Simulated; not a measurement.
Question: All-electron atom: Mt in [Rn] 5f14 6d7 7s2 (a chosen configuration; the ground configuration is not known). Method: Dirac Kohn-Sham, PBE, spin-unpolarised, spherical densities, finite nucleus; open shells fill j = l - 1/2 first; Fermi nuclear charge, rms radius 6.02 fm (estimated from 0.836 A^(1/3) + 0.57 fm); computed with a radial shooting solver on a logarithmic mesh with Libxc functionals.

Spin-orbit splittings of the eigenvalues, e(l+1/2) - e(l-1/2), with zeta = 2 splitting/(2l+1) and mean radii in bohr:

| shell | occ. | splitting (eV) | zeta (eV) | <r> j=l-1/2 | <r> j=l+1/2 |
|---|---|---|---|---|---|
| 2p | 6 | 9296 | 6197 | 0.03319 | 0.04605 |
| 3p | 6 | 2233 | 1489 | 0.1038 | 0.1267 |
| 3d | 10 | 394.8 | 157.9 | 0.1082 | 0.1145 |
| 4p | 6 | 628.9 | 419.3 | 0.2364 | 0.2786 |
| 4d | 10 | 104.5 | 41.82 | 0.2703 | 0.2818 |
| 4f | 14 | 30.39 | 8.683 | 0.2615 | 0.2669 |
| 5p | 6 | 175.6 | 117.1 | 0.4885 | 0.5731 |
| 5d | 10 | 25.24 | 10.10 | 0.6109 | 0.6372 |
| 5f | 14 | ? | ? | 0.7681 | 0.7877 |
| 6p | 6 | 33.36 | 22.24 | 1.082 | 1.330 |
| 6d | 7 | 2.173 | 0.8693 | 1.899 | 2.090 |

Estimate the 5f splitting.

Answer: 4.911 eV (zeta = 1.403 eV).

Cost: the run behind this took 0.25 s on one thread (processor not recorded).
